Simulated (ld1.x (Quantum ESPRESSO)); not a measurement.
## Building the TM potential for Pm (LDA (PZ), scalar-relativistic).

| Quantity | Value |
| --- | --- |
| Element | promethium |
| Generator | ld1.x (Quantum ESPRESSO) 7.5 |
| Type | norm-conserving Troullier–Martins (Kleinman–Bylander form) |
| Functional | LDA (PZ) |
| Relativity | scalar-relativistic |
| Frozen core | [Kr] 4d10 |
| Valence charge | 15 |
| Reference configuration | 4f4.5 5s2 5p6 5d0.5 6s2 6p0 |
| Partial waves | 5s (bound): rc 2.05 bohr; 5d (bound): rc 3.05 bohr; 4f (bound): rc 1.70 bohr; 5p (bound): rc 2.90 bohr |
| Local potential | the p channel |
| Core correction | none |

Occupied shells without a wave of their own: 6s. They enter only through the test configuration that unscreens the potential.

All-electron outer shells of the reference configuration (LDA (PZ), scalar-relativistic, ld1.x):

| shell | level (eV) | outermost node (bohr) | outermost maximum (bohr) |
| --- | --- | --- | --- |
| 4p | -239.40 | 0.31 | 0.58 |
| 4d | -125.75 | 0.29 | 0.60 |
| 5s | -43.63 | 0.70 | 1.29 |
| 5p | -24.08 | 0.75 | 1.46 |
| 4f | -4.86 | – | 0.63 |
| 6s | -3.90 | 1.72 | 3.58 |
| 5d | -2.47 | 0.85 | 2.15 |
| 6p | -1.35 | 2.06 | 4.84 |

Does the generator finish with these settings?

No. ld1.x (Quantum ESPRESSO) 7.5 stopped with "run_pseudo: Errors in PS-KS equation": the pseudo-atom solver did not find the valence states with the expected number of nodes, which is the usual sign of a ghost state. Before that it printed "Warning: n=4, l=3 expected 0 nodes, found 1".

The calculation behind this lasted 1.4 s of wall time on one thread (processor not recorded).
